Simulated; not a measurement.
trans-Co(H2O)2(tfac)2 (C₁₀H₁₂CoF₆O₆). Charge 0, multiplicity 4. Geometry PBE-D4/def2-SVP; atoms count from 1.

```tsv
atom	x (Å)	y (Å)	z (Å)
C1	2.7675	0.9444	-0.3642
C2	4.0832	0.7910	-1.0937
C3	2.4918	2.1577	0.3291
C4	1.3128	2.3804	1.0545
C5	1.1616	3.6958	1.8417
C6	-2.7680	-0.9450	0.3684
C7	-4.0837	-0.7937	1.0984
C8	-2.4923	-2.1569	-0.3278
C9	-1.3144	-2.3775	-1.0553
C10	-1.1624	-3.6921	-1.8436
Co11	-0.0017	0.0019	0.0005
F12	0.0447	4.3478	1.4568
F13	2.2081	4.5374	1.6763
F14	1.0520	3.4343	3.1647
F15	-2.2111	-4.5320	-1.6837
F16	-0.0483	-4.3467	-1.4548
F17	-1.0467	-3.4292	-3.1658
O18	0.4282	-1.1832	1.7974
O19	-0.4252	1.1800	-1.8023
O20	1.9694	-0.0494	-0.4191
O21	0.3101	1.6016	1.1850
O22	-1.9718	0.0502	0.4221
O23	-0.3121	-1.5978	-1.1859
H24	0.4610	-0.4252	2.4173
H25	1.3710	-1.3834	1.6271
H26	-1.3694	1.3827	-1.6429
H27	-0.4528	0.4163	-2.4156
H28	3.8921	0.8196	-2.1884
H29	4.5162	-0.2060	-0.8756
H30	4.8126	1.5836	-0.8424
H31	3.2550	2.9454	0.3310
H32	-4.5173	0.2035	0.8823
H33	-3.8925	-0.8243	2.1931
H34	-4.8126	-1.5864	0.8457
H35	-3.2549	-2.9450	-0.3302
```

Single mean-field runs in def2-TZVP are fitted with def2-universal-jkfit. Another isomer (quartet) lies 0.05 eV lower at PBE0-D4/def2-TZVP; other spin states weren't run for this one.

Q: Estimate the Mulliken populations of the heavy atoms from the PBE0/def2-TZVP orbitals of the program.

A: 
| atom | charge (e) | spin (α − β) | d electrons |
| --- | --- | --- | --- |
| C1 | 0.37 | 0.00 | – |
| C2 | -0.38 | 0.00 | – |
| C3 | -0.40 | 0.01 | – |
| C4 | 0.25 | 0.00 | – |
| C5 | 0.45 | 0.01 | – |
| C6 | 0.37 | 0.00 | – |
| C7 | -0.38 | 0.00 | – |
| C8 | -0.40 | 0.01 | – |
| C9 | 0.25 | 0.00 | – |
| C10 | 0.45 | 0.01 | – |
| Co11 | 0.62 | 2.77 | 7.43 |
| F12 | -0.15 | 0.00 | – |
| F13 | -0.16 | 0.00 | – |
| F14 | -0.16 | 0.00 | – |
| F15 | -0.16 | 0.00 | – |
| F16 | -0.15 | 0.00 | – |
| F17 | -0.16 | 0.00 | – |
| O18 | -0.56 | 0.02 | – |
| O19 | -0.56 | 0.02 | – |
| O20 | -0.42 | 0.04 | – |
| O21 | -0.43 | 0.04 | – |
| O22 | -0.42 | 0.04 | – |
| O23 | -0.43 | 0.04 | – |
Mulliken values depend strongly on the basis.

Q: Where does the spin sit?

A: Summed by element: C 0.02, Co 2.77, F 0.00, O 0.21, H 0.00, of 3 unpaired in all. Largest on single atoms: Co11 2.77, O22 0.04, O20 0.04.

Q: And the Mayer bond orders between heavy atoms (over 0.3)?

A: Co11–O20 0.42 (2.02 Å); Co11–O21 0.41 (2.01 Å); Co11–O22 0.42 (2.02 Å); Co11–O23 0.41 (2.02 Å); C1–C2 0.99 (1.51 Å); C1–C3 1.25 (1.42 Å); C1–O20 1.50 (1.28 Å); C3–C4 1.41 (1.40 Å); C4–C5 1.02 (1.54 Å); C4–O21 1.46 (1.28 Å); C5–F12 1.16 (1.35 Å); C5–F13 1.13 (1.35 Å); C5–F14 1.14 (1.35 Å); C6–C7 0.99 (1.51 Å); C6–C8 1.25 (1.42 Å); C6–O22 1.50 (1.28 Å); C8–C9 1.42 (1.40 Å); C9–C10 1.02 (1.54 Å); C9–O23 1.46 (1.28 Å); C10–F15 1.13 (1.35 Å); C10–F16 1.16 (1.35 Å); C10–F17 1.14 (1.35 Å).
